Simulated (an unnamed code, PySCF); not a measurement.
Breaking the O5–H6 bond in BFH4O (SMILES BF.O) (multiplicity 1 held, fragments rigid). Energies count from the point at 0.968 Å.
Geometry at that point (charge 0, multiplicity 1):
| atom | x (Å) | y (Å) | z (Å) |
|---|---|---|---|
| B | -0.6971 | 0.2421 | 0.1535 |
| H | -0.9335 | 0.3911 | 1.3210 |
| H | -1.5498 | -0.1785 | -0.5795 |
| F | 0.1568 | 1.1684 | -0.4011 |
| O | 0.3463 | -1.1962 | 0.2463 |
| H | 1.1241 | -0.9713 | 0.7764 |
| H | 0.6629 | -1.3976 | -0.6458 |

Unrestricted levels (U-) break spin symmetry where that is lower. Active spaces are followed from a long bond inwards. Curves can end on different states.

Cores are frozen in the correlated methods. Rows in 3-21G carry no dispersion term and start afresh at each structure.

Programs: unnamed code (Gaussian basis) for Hartree–Fock, density functionals and correlated methods; PySCF for 3-21G rows. Values without a source in brackets are computed.

Energies in kJ/mol.

```json
[
 {"R (Å)": "0.774", "R-HF/3-21G": "157", "U-B3LYP/cc-pVTZ": "144", "FIC-NEVPT4(SD) on CASSCF(4,3)/cc-pVTZ": "144", "FIC-MRCISD+Q on CASSCF(4,3)/cc-pVTZ": "142"},
 {"R (Å)": "0.871", "R-HF/3-21G": "32", "U-B3LYP/cc-pVTZ": "28", "FIC-NEVPT4(SD) on CASSCF(4,3)/cc-pVTZ": "28", "FIC-MRCISD+Q on CASSCF(4,3)/cc-pVTZ": "26"},
 {"R (Å)": "0.968", "R-HF/3-21G": "0", "U-B3LYP/cc-pVTZ": "0", "FIC-NEVPT4(SD) on CASSCF(4,3)/cc-pVTZ": "0", "FIC-MRCISD+Q on CASSCF(4,3)/cc-pVTZ": "0"},
 {"R (Å)": "1.065", "R-HF/3-21G": "18", "U-B3LYP/cc-pVTZ": "19", "FIC-NEVPT4(SD) on CASSCF(4,3)/cc-pVTZ": "20", "FIC-MRCISD+Q on CASSCF(4,3)/cc-pVTZ": "21"},
 {"R (Å)": "1.161", "R-HF/3-21G": "62", "U-B3LYP/cc-pVTZ": "61", "FIC-NEVPT4(SD) on CASSCF(4,3)/cc-pVTZ": "64", "FIC-MRCISD+Q on CASSCF(4,3)/cc-pVTZ": "65"},
 {"R (Å)": "1.307", "R-HF/3-21G": "151", "U-B3LYP/cc-pVTZ": "141", "FIC-NEVPT4(SD) on CASSCF(4,3)/cc-pVTZ": "146", "FIC-MRCISD+Q on CASSCF(4,3)/cc-pVTZ": "148"},
 {"R (Å)": "1.452", "R-HF/3-21G": "249", "U-B3LYP/cc-pVTZ": "224", "FIC-NEVPT4(SD) on CASSCF(4,3)/cc-pVTZ": "231", "FIC-MRCISD+Q on CASSCF(4,3)/cc-pVTZ": "232"},
 {"R (Å)": "1.694", "R-HF/3-21G": "407", "U-B3LYP/cc-pVTZ": "346", "FIC-NEVPT4(SD) on CASSCF(4,3)/cc-pVTZ": "352", "FIC-MRCISD+Q on CASSCF(4,3)/cc-pVTZ": "352"},
 {"R (Å)": "1.936", "R-HF/3-21G": "544", "U-B3LYP/cc-pVTZ": "421", "FIC-NEVPT4(SD) on CASSCF(4,3)/cc-pVTZ": "436", "FIC-MRCISD+Q on CASSCF(4,3)/cc-pVTZ": "435"},
 {"R (Å)": "2.226", "R-HF/3-21G": "677", "U-B3LYP/cc-pVTZ": "462", "FIC-NEVPT4(SD) on CASSCF(4,3)/cc-pVTZ": "491", "FIC-MRCISD+Q on CASSCF(4,3)/cc-pVTZ": "489"},
 {"R (Å)": "2.613", "R-HF/3-21G": "809", "U-B3LYP/cc-pVTZ": "484", "FIC-NEVPT4(SD) on CASSCF(4,3)/cc-pVTZ": "519", "FIC-MRCISD+Q on CASSCF(4,3)/cc-pVTZ": "515"},
 {"R (Å)": "3.097", "R-HF/3-21G": "918", "U-B3LYP/cc-pVTZ": "493", "FIC-NEVPT4(SD) on CASSCF(4,3)/cc-pVTZ": "527", "FIC-MRCISD+Q on CASSCF(4,3)/cc-pVTZ": "523"}
]
```

Doubts at one or more of the structures used: a restricted determinant that unrestricted orbitals would lower (R-HF/3-21G); a spin-contaminated determinant (U-B3LYP/cc-pVTZ); active orbitals that take no part (FIC-NEVPT4(SD) on CASSCF(4,3)/cc-pVTZ, FIC-MRCISD+Q on CASSCF(4,3)/cc-pVTZ).

The unnamed code is an electronic-structure program.
